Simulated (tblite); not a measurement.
C3H11OPSi (charge +1 and doublet state).
Bonds: C1–C2, C2–C3, C2–O4, O4–Si5, Si5–P6. Hydrogens: H7, H8, H9 on C1; H10 on C2; H11, H12, H13 on C3; H14, H15 on Si5; H16, H17 on P6.

A start from a force field or distance geometry was refined with tblite, GFN2-xTB geometry optimisation, gas phase. Values at the start:

```tsv
coordinate	start
C1–C2	1.485 Å
C1–H7	1.121 Å
C2–O4	1.402 Å
C2–H10	1.100 Å
O4–Si5	1.711 Å
Si5–P6	2.131 Å
Si5–H14	1.485 Å
P6–H16	1.425 Å
C1–C2–C3	111.2°
C1–C2–O4	113.5°
C2–O4–Si5	107.2°
O4–Si5–P6	116.7°
```

Task: How do these coordinates change at the GFN2-xTB level?

Result: 
| coordinate | GFN2-xTB (Å or °) | change |
| --- | --- | --- |
| Si5–P6 | 2.410 | +0.279 |
| O4–Si5 | 1.574 | -0.137 |
| C1–C2 | 1.521 | +0.036 |
| P6–H16 | 1.390 | -0.035 |
| C1–H7 | 1.086 | -0.035 |
| Si5–H14 | 1.456 | -0.029 |
| C2–O4 | 1.426 | +0.024 |
| C2–H10 | 1.096 | -0.004 |
| C2–O4–Si5 | 142.1 | +34.9 |
| O4–Si5–P6 | 103.3 | -13.4 |
| C1–C2–O4 | 109.5 | -4.0 |
| C1–C2–C3 | 112.3 | +1.1 |

The energy falls by 180.2 kJ/mol over 155 L-BFGS steps, the largest force on an atom goes from 4.20 to 0.008 eV/Å, and the atoms move by 0.849 Å rms after alignment. The bond that changes most is Si5–P6 (ends: silicon bonded to O, P and 2 H; phosphorus bonded to Si and 2 H), which lengthens by 0.279 Å. Bonds longer at the end by more than 0.005 Å: 3 of 16; shorter: 11. Among the dihedrals that turn most is C2–O4–Si5–P6, from 94° to -87°. Rotational constants go from 4479, 1142, 980.7 to 3860, 1228, 1015 MHz.

Time: 1.1 s of wall time. Hardware: an Arm Neoverse V1 with one thread, no GPU, shared host with 32 logical CPUs at a one-minute load of 21.

Its GFN2-xTB frequencies are all real (lowest 23 cm⁻¹).

One conformer stands for the species.

These are computed values.
